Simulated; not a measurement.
Removal energies from the astatine ion At2+, [Hg] 6p3, by Delta-SCF beside the eigenvalue of the level emptied. Method: non-relativistic Kohn-Sham, PBE, spin-polarised, spherical densities, point nucleus; computed with a radial shooting solver on a logarithmic mesh with Libxc functionals. Open shells are filled with parallel spins first.

removed from	final configuration	Delta-SCF (eV)	-eigenvalue (eV)
6p	[Hg] 6p2	28.128	23.749
6s	[Xe] 4f14 5d10 6s1 6p3	35.359	30.683
5d	[Xe] 4f14 5d9 6s2 6p3	70.746	62.910
5p	[Kr] 4d10 4f14 5s2 5p5 5d10 6s2 6p3	136.79	128.03

Run times: 5 timed runs behind this took 0.23 to 0.26 s of wall time each (median 0.24 s), on one thread (processor not recorded).
